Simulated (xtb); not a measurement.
xtb input (GFN1-xTB):

```bash
xtb mol.xyz --gfn 1 --sp --chrg 1 --uhf 0
```
mol.xyz:
```
3

Sc    -0.70649923     0.09637345     0.16967605
Cl     0.31674620     1.28546962    -1.36681579
Cl     0.55598815    -1.40451918     1.15721597
```

Output:

```
           -------------------------------------------------
          |                Calculation Setup                |
           -------------------------------------------------

           -------------------------------------------------
          |                 G F N 1 - x T B                 |
           -------------------------------------------------

        Reference                      10.1021/acs.jctc.7b00118
      * Hamiltonian:
        H0-scaling (s, p, d)           1.850000    2.250000    2.000000
        zeta-weighting                 0.000000
      * Dispersion:
        s8                             2.400000
        a1                             0.630000
        a2                             5.000000
        s9                             0.000000
      * Repulsion:
        kExp                           1.500000
        rExp                           1.000000
      * Coulomb:
        alpha                          2.000000
        third order                    atomic
        anisotropic                    false
      * Halogen bond correction:
        rad-scale                      1.300000
        damping                        0.440000

          ...................................................
          :                      SETUP                      :
          :.................................................:
          :  # basis functions                  30          :
          :  # atomic orbitals                  27          :
          :  # shells                            9          :
          :  # electrons                        16          :
          :  # halogen bonds                     0          :
          :  max. iterations                   250          :
          :  Hamiltonian                  GFN1-xTB          :
          :  restarted?                      false          :
          :  GBSA solvation                  false          :
          :  PC potential                    false          :
          :  electronic temp.          300.0000000     K    :
          :  accuracy                    1.0000000          :
          :  -> integral cutoff          0.2500000E+02      :
          :  -> integral neglect         0.1000000E-07      :
          :  -> SCF convergence          0.1000000E-05 Eh   :
          :  -> wf. convergence          0.2000000E-04 e    :
          :  Broyden damping             0.4000000          :
          :  net charge                          1          :
          :  unpaired electrons                  0          :
          ...................................................

 iter      E             dE          RMSdq      gap      omega  full diag
   1    -18.0160589 -0.180161E+02  0.623E+01    0.00       0.0  T
   2     -7.1031301  0.109129E+02  0.324E+01    4.04       1.0  T
   3     -7.2025240 -0.993939E-01  0.239E+01    8.64       1.0  T
   4    -24.2806527 -0.170781E+02  0.684E+01    0.00       1.0  T
   5    -27.9500773 -0.366942E+01  0.727E+01    0.00       1.0  T
   6     -8.1107099  0.198394E+02  0.171E+01    7.48       1.0  T
   7     -7.4835572  0.627153E+00  0.205E+01    8.80       1.0  T
   8     -9.1430146 -0.165946E+01  0.987E+00    3.20       1.0  T
   9     -8.2889761  0.854038E+00  0.379E+01    0.03       1.0  T
  10     -7.5123729  0.776603E+00  0.208E+01    8.77       1.0  T
  11     -8.9618915 -0.144952E+01  0.117E+01    4.51       1.0  T
  12     -9.0256235 -0.637320E-01  0.107E+01    4.16       1.0  T
  13     -9.0461111 -0.204876E-01  0.105E+01    4.04       1.0  T
  14     -9.1170118 -0.709007E-01  0.933E+00    3.49       1.0  T
  15     -9.1165021  0.509665E-03  0.933E+00    3.49       1.0  T
  16     -9.1411499 -0.246477E-01  0.766E+00    2.52       1.0  T
  17     -9.1204008  0.207491E-01  0.761E+00    2.24       1.0  T
  18     -9.0989659  0.214349E-01  0.743E+00    2.04       1.0  T
  19     -9.1319034 -0.329375E-01  0.719E+00    2.30       1.0  T
  20     -9.1237437  0.815978E-02  0.610E+00    2.02       1.0  T
  21     -9.1045758  0.191678E-01  0.494E+00    1.67       1.0  T
  22     -9.1490900 -0.445141E-01  0.399E+00    2.18       1.0  T
  23     -9.1492424 -0.152464E-03  0.306E+00    2.07       1.0  T
  24     -9.1486784  0.563996E-03  0.199E+00    2.02       1.0  T
  25     -9.1487471 -0.686790E-04  0.915E-01    1.96       1.0  T
  26     -9.1492764 -0.529280E-03  0.302E-01    1.90       1.0  T
  27     -9.1494562 -0.179859E-03  0.806E-02    1.87       1.0  T
  28     -9.1494824 -0.261159E-04  0.183E-02    1.86       3.2  T
  29     -9.1494842 -0.186146E-05  0.257E-03    1.86      22.5  T
  30     -9.1494843 -0.389055E-07  0.111E-03    1.86      51.9  T
  31     -9.1494842  0.506971E-08  0.148E-03    1.86      39.0  T
  32     -9.1494843 -0.110040E-07  0.669E-04    1.86      86.3  T
  33     -9.1494843 -0.398746E-08  0.111E-06    1.86   52243.5  T
  34     -9.1494843  0.532907E-14  0.401E-07    1.86  100000.0  T

   *** convergence criteria satisfied after 34 iterations ***

         #    Occupation            Energy/Eh            Energy/eV
      -------------------------------------------------------------
         1        2.0000           -1.1938875             -32.4873
         2        2.0000           -1.1913422             -32.4181
         3        2.0000           -0.8319901             -22.6396
         4        2.0000           -0.7133579             -19.4115
         5        2.0000           -0.7032571             -19.1366
         6        2.0000           -0.6941949             -18.8900
         7        2.0000           -0.6856995             -18.6588
         8        2.0000           -0.6831874             -18.5905 (HOMO)
         9                         -0.6148555             -16.7311 (LUMO)
        10                         -0.6091330             -16.5754
        11                         -0.6087862             -16.5659
        12                         -0.6077825             -16.5386
        13                         -0.6015324             -16.3685
       ...                                ...                  ...
        27                          0.0623163               1.6957
      -------------------------------------------------------------
                  HL-Gap            0.0683319 Eh            1.8594 eV
             Fermi-level           -0.6490215 Eh          -17.6608 eV

 SCC (total)                   0 d,  0 h,  0 min,  0.016 sec
 SCC setup                      ...        0 min,  0.000 sec (  1.127%)
 Dispersion                     ...        0 min,  0.000 sec (  1.040%)
 classical contributions        ...        0 min,  0.000 sec (  0.294%)
 integral evaluation            ...        0 min,  0.003 sec ( 17.035%)
 iterations                     ...        0 min,  0.010 sec ( 61.609%)
 molecular gradient             ...        0 min,  0.003 sec ( 17.034%)
 printout                       ...        0 min,  0.000 sec (  1.628%)

         :::::::::::::::::::::::::::::::::::::::::::::::::::::
         ::                     SUMMARY                     ::
         :::::::::::::::::::::::::::::::::::::::::::::::::::::
         :: total energy              -9.134809872362 Eh    ::
         :: gradient norm              0.003961115133 Eh/a0 ::
         :: HOMO-LUMO gap              1.859405699662 eV    ::
         ::.................................................::
         :: SCC energy                -9.149484263294 Eh    ::
         :: -> electrostatic           0.158181584238 Eh    ::
         :: repulsion energy           0.015654551080 Eh    ::
         :: dispersion energy         -0.000980160147 Eh    ::
         :: halogen bond corr.         0.000000000000 Eh    ::
         :: add. restraining           0.000000000000 Eh    ::
         :: total charge               1.000000000000 e     ::
Note: The following floating-point exceptions are signalling: IEEE_UNDERFLOW_FLAG IEEE_DENORMAL
normal termination of xtb
         :::::::::::::::::::::::::::::::::::::::::::::::::::::

           -------------------------------------------------
          |                Property Printout                |
           -------------------------------------------------

    * Orbital Energies and Occupations

         #    Occupation            Energy/Eh            Energy/eV
      -------------------------------------------------------------
         1        2.0000           -1.1938875             -32.4873
         2        2.0000           -1.1913422             -32.4181
         3        2.0000           -0.8319901             -22.6396
         4        2.0000           -0.7133579             -19.4115
         5        2.0000           -0.7032571             -19.1366
         6        2.0000           -0.6941949             -18.8900
         7        2.0000           -0.6856995             -18.6588
         8        2.0000           -0.6831874             -18.5905 (HOMO)
         9                         -0.6148555             -16.7311 (LUMO)
        10                         -0.6091330             -16.5754
        11                         -0.6087862             -16.5659
        12                         -0.6077825             -16.5386
        13                         -0.6015324             -16.3685
        14                         -0.5255930             -14.3021
        15                         -0.3698153             -10.0632
        16                         -0.2976614              -8.0998
        17                         -0.2957661              -8.0482
        18                         -0.2957258              -8.0471
        19                         -0.2957044              -8.0465
       ...                                ...                  ...
        27                          0.0623163               1.6957
      -------------------------------------------------------------
                  HL-Gap            0.0683319 Eh            1.8594 eV
             Fermi-level           -0.6490215 Eh          -17.6608 eV

  Mulliken/CM5 charges         n(s)   n(p)   n(d)
     1Sc    0.71139  0.94684   1.248  0.915  0.126
     2Cl    0.14430  0.02658   1.797  5.061 -0.002
     3Cl    0.14430  0.02658   1.797  5.061 -0.002

Wiberg/Mayer (AO) data.
largest (>0.10) Wiberg bond orders for each atom

 ---------------------------------------------------------------------------
     #   Z sym  total        # sym  WBO       # sym  WBO       # sym  WBO
 ---------------------------------------------------------------------------
     1  21 Sc   2.707 --     2 Cl   1.354     3 Cl   1.354
     2  17 Cl   1.714 --     1 Sc   1.354     3 Cl   0.361
     3  17 Cl   1.714 --     1 Sc   1.354     2 Cl   0.361
 ---------------------------------------------------------------------------

Topologies differ in total number of bonds
Writing topology from bond orders to xtbtopo.mol

 dipole moment from electron density (au)
     X       Y       Z
  -1.4418   0.1967   0.3463  total (Debye):    3.802

           -------------------------------------------------
          | TOTAL ENERGY               -9.134809872362 Eh   |
          | GRADIENT NORM               0.003961115133 Eh/α |
          | HOMO-LUMO GAP               1.859405699662 eV   |
           -------------------------------------------------

------------------------------------------------------------------------
------------------------------------------------------------------------
 total:
 SCF:
```

The spin state was set by rule; other spins were not relaxed.
